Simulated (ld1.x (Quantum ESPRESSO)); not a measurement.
PW91 RRKJ dataset for Pb, scalar-relativistic all-electron reference.

Input for ld1.x (Quantum ESPRESSO) 7.5:

```
&input
   title='Pb', zed=82., rel=1, dft='PW91', iswitch=3,
   config='[Xe] 4f14 5d10 6s2 6p2 6d-2',
   nld=3, rlderiv=3.05, eminld=-3.0, emaxld=5.0, deld=0.02
 /
 &inputp
   pseudotype=2, tm=.false., rho0=0.005, lloc=0,
   nlcc=.true., rcore=1.00,
   file_pseudopw='Pb.UPF', file_wfcaegen='ae.wfc', file_wfcncgen='nc.wfc', file_beta='beta', file_chi='chi'
 /
3
6P  2  1   2.00   0.00  2.80  2.80  0.0
6D  3  2  -2.00   0.10  2.45  2.45  0.0
6S  1  0   2.00   0.00  1.75  1.75  0.0
 &test
   configts(1)='6s2 6p2'
 /
```

Command:

```bash
ld1.x < Pb.in > Pb.out
```

Resulting log (shortened: banner, matrices, multipoles, cross overlaps and the repeated all-electron block are left out):

```
[... start of the log left out ...]
     s(3S/3S) =  1.000000  <r> =   0.1745  <r2> =    0.0348  r(max) =   0.1601
     s(3P/3P) =  1.000000  <r> =   0.1765  <r2> =    0.0361  r(max) =   0.1622
     s(4S/4S) =  1.000000  <r> =   0.3842  <r2> =    0.1665  r(max) =   0.3609
     s(4P/4P) =  1.000000  <r> =   0.4100  <r2> =    0.1909  r(max) =   0.3842
     s(3D/3D) =  1.000000  <r> =   0.1599  <r2> =    0.0299  r(max) =   0.1311
     s(5S/5S) =  1.000000  <r> =   0.8532  <r2> =    0.8156  r(max) =   0.7932
     s(5P/5P) =  1.000000  <r> =   0.9768  <r2> =    1.0765  r(max) =   0.8766
     s(4D/4D) =  1.000000  <r> =   0.4310  <r2> =    0.2143  r(max) =   0.3890
     s(4F/4F) =  1.000000  <r> =   0.4538  <r2> =    0.2467  r(max) =   0.3476
     s(5D/5D) =  1.000000  <r> =   1.3054  <r2> =    1.9876  r(max) =   1.0707
     s(6S/6S) =  1.000000  <r> =   2.3084  <r2> =    6.0574  r(max) =   1.9509
     s(6P/6P) =  1.000000  <r> =   3.3697  <r2> =   13.3164  r(max) =   2.6334

     ------------------------ End of All-electron run ------------------------

     --------------------- Generating NC pseudopotential ---------------------

      Generating local pot.: lloc=0, matching radius rcloc =   1.7500

      Computing core charge for nlcc:

       r > 1.01 : true rho core
       r < 1.01 : rho core = a sin(br)/r    a=  29.65  b=   2.33

      Integrated core pseudo-charge :  23.37

      Wfc   6P  rcut= 2.768  Estimated cut-off energy=       22.73 Ry
     l=   1 Node at 0.30294038
      This function has    1 nodes for 0 < r <    2.768

 %%%%%%%%%%%%%%%%%%%%%%%%%%%%%%%%%%%%%%%%%%%%%%%%%%%%%%%%%%%%%%%%%%%%%%%%%%%%%%
     Error in routine compute_phi (1):
     phi has nodes before r_c
 %%%%%%%%%%%%%%%%%%%%%%%%%%%%%%%%%%%%%%%%%%%%%%%%%%%%%%%%%%%%%%%%%%%%%%%%%%%%%%

     stopping ...
```

The run stopped because the RRKJ expansion in Bessel functions gave a pseudo-wave with a node inside its radius.

The run took about 0.11 s on one core of a shared server CPU.
